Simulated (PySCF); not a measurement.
(H2Ga-mu-NHMe)2, C₂H₁₂Ga₂N₂.
Structure used (PBE0-D3(BJ)/def2-SVP), in Å, numbered top down from 1:
```xyz
18
C2H12Ga2N2 angstrom
Ga     1.011    0.876    0.805
H      1.020    1.582    2.211
H      2.183    0.912   -0.243
N     -0.732    1.281   -0.133
C     -0.661    1.731   -1.523
Ga    -1.437   -0.582    0.210
H     -1.588   -1.337   -1.161
H     -2.520   -0.521    1.349
N      0.362   -1.026    1.014
C      1.145   -2.073    0.356
H     -1.268    1.955    0.412
H     -0.145    2.701   -1.618
H     -1.661    1.827   -1.978
H     -0.098    0.999   -2.120
H      0.260   -1.253    2.003
H      1.266   -1.829   -0.710
H      0.651   -3.057    0.414
H      2.154   -2.168    0.789
```

Computed, not measured: TDDFT wB97X-D/def2-SVPD, vertical, gas phase, core orbitals frozen in the response in PySCF. Relativistic effects, spin–orbit coupling among them, are left out although an element past zinc is present.

Ground-to-excited transition dipoles (e·a0, same axes as the geometry; the sign carries no meaning), for the states with f of 0.002 or more among the lowest 11:

```
state  E (eV)      μx      μy      μz
   S2   7.035   0.209   0.128   0.049
   S5   7.399   0.169   0.098   0.043
   S7   7.810  -0.426   0.344   1.100
   S8   7.812  -0.162   0.141   0.435
   S9   7.834  -1.058  -0.601  -0.209
  S10   7.989   0.370  -0.861   0.406
  S11   7.996   0.065  -0.068  -0.236
```

Question: What oscillator strength does each state have?

Answer: f = (2/3) ΔE |μ|² with ΔE in hartree (27.2114 eV).

```csv
state,|μ|² (au),|μ| (D),f
S2,0.062,0.63,0.011
S5,0.040,0.51,0.007
S7,1.510,3.12,0.289
S8,0.235,1.23,0.045
S9,1.525,3.14,0.293
S10,1.042,2.59,0.204
S11,0.065,0.65,0.013
```

Question: What angle do the transition dipoles of S7 and S9 make?

Answer: |cos θ| = |μa·μb| / (|μa| |μb|) = 0.01, so θ ≈ 89° (taken between 0 and 90°, since the signs are arbitrary).

One conformer stands for the species.

The TDDFT wB97X-D/def2-SVPD run behind this (18 atoms in its input) needed 69 s on one thread of AMD EPYC 9R45, with a peak memory of 1.4 GiB. The host was shared with other jobs.
